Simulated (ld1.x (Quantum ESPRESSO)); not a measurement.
## lanthanum: ultrasoft pseudisation with LDA (PZ), scalar-relativistic reference atom.

ld1.x (Quantum ESPRESSO) 7.5 was run on this input:

```
&input
   title='La', zed=57., rel=1, dft='PZ', iswitch=3,
   config='[Xe] 4f0 5d1 6s2 6p0',
   nld=4, rlderiv=4.65, eminld=-5.0, emaxld=5.0, deld=0.02
 /
 &inputp
   pseudotype=3, tm=.true., lloc=-1, rcloc=2.80,
   nlcc=.true., new_core_ps=.true.,
   which_augfun='PSQ', rmatch_augfun_nc=.true.,
   file_pseudopw='La.UPF', file_wfcaegen='ae.wfc', file_wfcncgen='nc.wfc', file_beta='beta', file_chi='chi', file_wfcusgen='us.wfc'
 /
8
5S  1  0   2.00   0.00  2.20  2.70  0.0
6S  2  0   2.00   0.00  2.20  2.70  0.0
5P  2  1   6.00   0.00  2.95  3.55  0.0
6P  3  1   0.00   0.00  2.95  3.55  0.0
5D  3  2   1.00   0.00  3.50  4.30  0.0
5D  3  2   0.00   2.10  3.50  4.30  0.0
4F  4  3   0.00   0.00  1.65  1.95  0.0
4F  4  3   0.00   1.20  1.65  1.95  0.0
 &test
   configts(1)='4f0 5s2 5p6 5d1 6s2 6p0'
 /
```

Command:

```bash
ld1.x < La.in > La.out
```

The program printed (shortened: banner, matrices, multipoles, cross overlaps and the repeated all-electron block are left out):

```
Program LD1 v.7.5
     --------------------------- All-electron run ----------------------------

     La
     scalar relativistic calculation

     atomic number is 57.00
     dft =PZ   lsd =0 sic =0 latt =0  beta=0.20 tr2=1.0E-14
     Exchange-correlation= PZ
                           (   1   1   0   0   0   0   0)
     mesh =1253 r(mesh) = 100.17801 a.u. xmin = -7.00 dx = 0.01250
     1 Ry =  13.60569312 eV, c = 137.03599908

     n l     nl                  e(Ry)          e(Ha)          e(eV)
     1 0     1S 1( 2.00)     -2845.2943     -1422.6471    -38712.2008
     2 0     2S 1( 2.00)      -453.0236      -226.5118     -6163.7000
     2 1     2P 1( 6.00)      -406.2322      -203.1161     -5527.0703
     3 0     3S 1( 2.00)       -96.8634       -48.4317     -1317.8937
     3 1     3P 1( 6.00)       -81.9204       -40.9602     -1114.5834
     4 0     4S 1( 2.00)       -19.5345        -9.7672      -265.7800
     4 1     4P 1( 6.00)       -14.6706        -7.3353      -199.6037
     3 2     3D 1(10.00)       -60.3934       -30.1967      -821.6941
     5 0     5S 1( 2.00)        -2.8712        -1.4356       -39.0652
     5 1     5P 1( 6.00)        -1.6519        -0.8259       -22.4750
     4 2     4D 1(10.00)        -7.6311        -3.8156      -103.8271
     4 3     4F 1( 0.00)        -0.3367        -0.1684        -4.5814
     5 2     5D 1( 1.00)        -0.2358        -0.1179        -3.2079
     6 0     6S 1( 2.00)        -0.2806        -0.1403        -3.8178
     6 1     6P 1( 0.00)        -0.1039        -0.0520        -1.4142

     final scf error:  8.0E-15 reached in  32 iterations

     Etot =  -16973.747311 Ry,   -8486.873655 Ha, -230939.597059 eV

     Ekin =   17950.603332 Ry,    8975.301666 Ha,  244230.400314 eV
     Encl =  -41090.203339 Ry,  -20545.101669 Ha, -559060.696987 eV
     Eh   =    6559.137258 Ry,    3279.568629 Ha,   89241.608680 eV
     Exc  =    -393.284562 Ry,    -196.642281 Ha,   -5350.909066 eV

     normalization and overlap integrals

     s(1S/1S) =  1.000000  <r> =   0.0251  <r2> =    0.0009  r(max) =   0.0161
     s(2S/2S) =  1.000000  <r> =   0.1075  <r2> =    0.0136  r(max) =   0.0914
     s(2P/2P) =  1.000000  <r> =   0.0943  <r2> =    0.0108  r(max) =   0.0729
     s(3S/3S) =  1.000000  <r> =   0.2856  <r2> =    0.0932  r(max) =   0.2610
     s(3P/3P) =  1.000000  <r> =   0.2835  <r2> =    0.0932  r(max) =   0.2546
     s(4S/4S) =  1.000000  <r> =   0.6546  <r2> =    0.4835  r(max) =   0.6108
     s(4P/4P) =  1.000000  <r> =   0.6936  <r2> =    0.5470  r(max) =   0.6341
     s(3D/3D) =  1.000000  <r> =   0.2601  <r2> =    0.0798  r(max) =   0.2111
     s(5S/5S) =  1.000000  <r> =   1.5538  <r2> =    2.7137  r(max) =   1.4112
     s(5P/5P) =  1.000000  <r> =   1.8041  <r2> =    3.6919  r(max) =   1.5792
     s(4D/4D) =  1.000000  <r> =   0.7681  <r2> =    0.6844  r(max) =   0.6750
     s(4F/4F) =  1.000000  <r> =   1.1766  <r2> =    1.8599  r(max) =   0.7460
     s(5D/5D) =  1.000000  <r> =   2.9968  <r2> =   10.8087  r(max) =   2.2411
     s(6S/6S) =  1.000000  <r> =   4.3731  <r2> =   21.6371  r(max) =   3.7414
     s(6P/6P) =  1.000000  <r> =   5.8884  <r2> =   39.5939  r(max) =   4.9256

     ------------------------ End of All-electron run ------------------------

     --------------------- Generating US pseudopotential ---------------------

      Generating local potential from pseudized AE potential:
      Matching radius rcloc =   2.8000

      Local pseudo, rcloc= 2.807 Estimated cut-off energy=     3.15 Ry

      Computing core charge for nlcc:

       r > 1.14 : true rho core
      Core charge pseudized with two Bessel functions
      Integrated core pseudo-charge :  21.01
      Wfc-us  5S rcutus= 2.670  Estimated cut-off energy=     7.91 Ry
      Wfc-us  6S rcutus= 2.670  Estimated cut-off energy=    16.07 Ry
      Wfc-us  5P rcutus= 3.515  Estimated cut-off energy=     7.20 Ry
      Wfc-us  6P rcutus= 3.515  Estimated cut-off energy=    13.50 Ry
      Wfc-us  5D rcutus= 4.293  Estimated cut-off energy=     6.40 Ry
      Wfc-us  5D rcutus= 4.293  Estimated cut-off energy=     8.52 Ry
      Wfc-us  4F rcutus= 1.929  Estimated cut-off energy=    42.83 Ry
      Wfc-us  4F rcutus= 1.929  Estimated cut-off energy=    73.71 Ry

     Q pseudized with Bessel functions
     Expected ecutrho=     222.8343 due to l1=  2   l2=  3

     ------------------- End of pseudopotential generation -------------------

     Computing logarithmic derivative in   4.65629
     Computing logarithmic derivative in   4.65629
     Computing the partial wave expansion
     R is outside the sphere for l=    0 j= 0.00
     R is outside the sphere for l=    0 j= 0.00
     R is outside the sphere for l=    1 j= 0.00
     R is outside the sphere for l=    1 j= 0.00
     R is outside the sphere for l=    2 j= 0.00
     R is outside the sphere for l=    2 j= 0.00
     R is outside the sphere for l=    3 j= 0.00
     R is outside the sphere for l=    3 j= 0.00

     ---------------------- Testing the pseudopotential ----------------------

     La
     scalar relativistic calculation

     atomic number is 57.00   valence charge is 11.00
     dft =PZ   lsd =0 sic =0 latt =0  beta=0.20 tr2=1.0E-14
     mesh =1253 r(mesh) = 100.17801 xmin = -7.00 dx = 0.01250

     n l     nl             e AE (Ry)        e PS (Ry)    De AE-PS (Ry)
     4 3     4F   1( 0.00)       -0.33673       -0.33665       -0.00008
     1 0     5S   1( 2.00)       -2.87124       -2.87119       -0.00005
     2 1     5P   1( 6.00)       -1.65189       -1.65184       -0.00004
     3 2     5D   1( 1.00)       -0.23578       -0.23576       -0.00001
     2 0     6S   1( 2.00)       -0.28060       -0.28060       -0.00000
     3 1     6P   1( 0.00)       -0.10394       -0.10395        0.00001

     eps = 4.5E-16  iter =  6

     Etot =  -16973.747311 Ry,   -8486.873655 Ha, -230939.597059 eV
     Etotps =  -121.466484 Ry,     -60.733242 Ha,   -1652.635704 eV

     Ekin =      10.435921 Ry,       5.217961 Ha,     141.987940 eV
     Encl =    -119.193858 Ry,     -59.596929 Ha,   -1621.715051 eV
     Ehrt =      50.642206 Ry,      25.321103 Ha,     689.022309 eV
     Ecxc =     -68.126831 Ry,     -34.063416 Ha,    -926.912756 eV
     (Ecc =     -56.040068 Ry,     -28.020034 Ha,    -762.463970 eV)
     Epseu=       4.776078 Ry,       2.388039 Ha,      64.981854 eV

     ---------------------- End of pseudopotential test ----------------------
```

The ghost test of this file was not conclusive. Its overlap operator is not positive definite in a basis up to 400 Ry (lowest eigenvalue p -0.99), so the file is unfit for use: the generalised eigenproblem breaks down once the basis is large enough, and its test numbers describe a broken file.

Generation and configuration tests took about 1.9 s on one core of a shared server CPU.

Transferability test of the new file with ld1.x, input:

```
&input
   title='La', zed=57., rel=1, dft='PZ', iswitch=2,
   config='[Xe] 4f0 5d1 6s2 6p0'
 /
 &test
   file_pseudo='La.UPF', nconf=10,
   configts(1)='4f0 5s2 5p6 5d1 6s2 6p0',
   configts(2)='4f0 5s2 5p6 5d1 6s1 6p0',
   configts(3)='4f0 5s2 5p6 5d1 6s0 6p0',
   configts(4)='4f0 5s2 5p6 5d0 6s0 6p0',
   configts(5)='4f0 5s2 5p6 5d0 6s2 6p1',
   configts(6)='4f0 5s1 5p6 5d1 6s2 6p0',
   configts(7)='4f1 5s2 5p6 5d1 6s0 6p0',
   configts(8)='4f0 5s2 5p5 5d1 6s2 6p0',
   configts(9)='4f0 5s2 5p6 5d1 6s2 6p0', lsdts(9)=1,
   configts(10)='4f0 5s2 5p6 5d1 6s1 6p0', lsdts(10)=1
 /
```

```bash
ld1.x < La.test.in > La.test.out
```

Pseudopotential blocks of its output, shortened (energy terms left out; the distinct warnings before each block abridged to one line each):

```
     ---------------------- Testing the pseudopotential ----------------------

     n l     nl             e AE (Ry)        e PS (Ry)    De AE-PS (Ry)
     4 3     4F   1( 0.00)       -0.33673       -0.33665       -0.00008
     1 0     5S   1( 2.00)       -2.87124       -2.87119       -0.00005
     2 1     5P   1( 6.00)       -1.65189       -1.65184       -0.00004
     3 2     5D   1( 1.00)       -0.23578       -0.23576       -0.00001
     2 0     6S   1( 2.00)       -0.28060       -0.28060       -0.00000
     3 1     6P   1( 0.00)       -0.10394       -0.10395        0.00001

     eps = 4.5E-16  iter =  6

     Etot =  -16973.747311 Ry,   -8486.873655 Ha, -230939.597060 eV
     Etotps =  -121.466484 Ry,     -60.733242 Ha,   -1652.635705 eV

     ---------------------- End of pseudopotential test ----------------------

          ---------------------- Testing the pseudopotential ----------------------

     n l     nl             e AE (Ry)        e PS (Ry)    De AE-PS (Ry)
     4 3     4F   1( 0.00)       -0.77042       -0.77577        0.00536  !
     1 0     5S   1( 2.00)       -3.30435       -3.30772        0.00337
     2 1     5P   1( 6.00)       -2.08287       -2.08582        0.00295
     3 2     5D   1( 1.00)       -0.63874       -0.63961        0.00087
     2 0     6S   1( 1.00)       -0.63234       -0.63267        0.00033
     3 1     6P   1( 0.00)       -0.40842       -0.40775       -0.00068

     eps = 9.7E-15  iter = 10

     Etot =  -16973.294344 Ry,   -8486.647172 Ha, -230933.434124 eV
     Etotps =  -121.013353 Ry,     -60.506677 Ha,   -1646.470548 eV
     dEtot_ae =       0.452967 Ry
     dEtot_ps =       0.453131 Ry,   Delta E=      -0.000163 Ry

     ---------------------- End of pseudopotential test ----------------------

          Warning: n=2, l=1 expected 0 nodes, found 1
     ---------------------- Testing the pseudopotential ----------------------

     n l     nl             e AE (Ry)        e PS (Ry)    De AE-PS (Ry)
     4 3     4F   1( 0.00)       -1.27271       -1.30063        0.02793  !
     1 0     5S   1( 2.00)       -3.80471       -3.82146        0.01674  !
     2 1     5P   1( 6.00)       -2.57831       -2.59282        0.01451  !
     3 2     5D   1( 1.00)       -1.09270       -1.09845        0.00576  !
     2 0     6S   1( 0.00)       -1.00601       -1.00862        0.00262
     3 1     6P   1( 0.00)       -0.73148       -0.72998       -0.00150

     eps = 3.0E-15  iter = 14

     Etot =  -16972.474675 Ry,   -8486.237338 Ha, -230922.281970 eV
     Etotps =  -120.192407 Ry,     -60.096203 Ha,   -1635.301002 eV
     dEtot_ae =       1.272636 Ry
     dEtot_ps =       1.274077 Ry,   Delta E=      -0.001441 Ry

     ---------------------- End of pseudopotential test ----------------------

          BEWARE! Errors in PS-KS equations
     Warning: n=1, l=0 expected 0 nodes, found 1
     Warning: n=2, l=0 expected 1 nodes, found 3
     Warning: n=3, l=1 expected 1 nodes, found 3
     ---------------------- Testing the pseudopotential ----------------------

     n l     nl             e AE (Ry)        e PS (Ry)    De AE-PS (Ry)
     4 3     4F   1( 0.00)       -2.03237       -2.03237        0.00000
     1 0     5S   1( 2.00)       -4.54981       -4.69127        0.14146  !
     2 1     5P   1( 6.00)       -3.30105       -3.40998        0.10893  !
     3 2     5D   1( 0.00)       -1.72640       -1.72640        0.00000
     2 0     6S   1( 0.00)       -1.49473       -1.49473        0.00000
     3 1     6P   1( 0.00)       -1.15705       -1.15705        0.00000

     eps = 1.6E-15  iter = 33

     Etot =  -16971.070813 Ry,   -8485.535406 Ha, -230903.181449 eV
     Etotps =   -85.882461 Ry,     -42.941230 Ha,   -1168.490408 eV
     dEtot_ae =       2.676498 Ry
     dEtot_ps =      35.584023 Ry,   Delta E=     -32.907525 Ry

     ---------------------- End of pseudopotential test ----------------------

          ---------------------- Testing the pseudopotential ----------------------

     n l     nl             e AE (Ry)        e PS (Ry)    De AE-PS (Ry)
     4 3     4F   1( 0.00)       -0.55820       -0.71959        0.16140  !
     1 0     5S   1( 2.00)       -3.08825       -3.18402        0.09578  !
     2 1     5P   1( 6.00)       -1.85656       -1.93615        0.07959  !
     3 2     5D   1( 0.00)       -0.38319       -0.41652        0.03334  !
     2 0     6S   1( 2.00)       -0.36801       -0.38060        0.01259  !
     3 1     6P   1( 1.00)       -0.16288       -0.14993       -0.01295  !

     eps = 5.4E-15  iter = 32

     Etot =  -16973.572397 Ry,   -8486.786198 Ha, -230937.217230 eV
     Etotps =  -121.272513 Ry,     -60.636257 Ha,   -1649.996600 eV
     dEtot_ae =       0.174914 Ry
     dEtot_ps =       0.193971 Ry,   Delta E=      -0.019056 Ry

     ---------------------- End of pseudopotential test ----------------------
```

The test run then stopped with an error in chargeps: “negative rho”.
